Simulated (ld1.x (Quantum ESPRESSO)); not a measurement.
## Configuration tests for berkelium (Bk) (TM)

Bk, norm-conserving Troullier–Martins (Kleinman–Bylander form), made with ld1.x (Quantum ESPRESSO) 7.5 (LDA (PZ), fully relativistic). Core [Xe] 4f14 5d10 6s2, reference 5f9 6p6 6d0 7s1 7p1. Waves: 6p (bound): rc 2.90 bohr; 6d (bound, empty): rc 2.50 bohr; 5f (bound): rc 1.55 bohr; 7s (bound): rc 2.70 bohr. Local part: the s channel. Core correction: Bessel-smoothed model core inside 1.15 bohr.

Open shells are filled in proportion to 2j + 1 (rel_dist='average').

Occupied shells without a wave of their own: 7p. They enter only through the test configuration that unscreens the potential, and ld1.x also counts them in the model core charge.

Energies are relative to the spin-unpolarised reference configuration 5f9 6p6 6d0 7s1 7p1; without spin polarisation the order of configurations can differ from experiment. Not all tests gave a result: 1 of 7 tests not solved or not reliable.

ld1.x takes every shell without a wave as core, so the model core holds the 7p electrons as well and exchange and correlation see them twice. This cancels in the reference configuration, but the file is broken for other ones, and its errors say nothing about a proper core correction.

```
  valence configuration  charge  ΔE all-electron (eV)  error AE − PS (meV)
    5f9 6p6 6d0 7s1 7p0      +1                 3.550                 +220
    5f9 6p6 6d0 7s0 7p0      +2                16.010                 +178
  5f9 6p6 6d0 7s1.5 7p0    +0.5                -0.531                 +180
5f9 6p6 6d0.5 7s1.5 7p0       0                -1.737                 +125
    5f7 6p6 6d0 7s0 7p0      +4                80.068                 -852
    5f9 6p6 6d0 7s0 7p2       0                 3.561                 -312
```

The potential misses its own reference levels by up to 0.4 eV.

The run behind this took 4.4 s of wall time on one thread (processor not recorded).
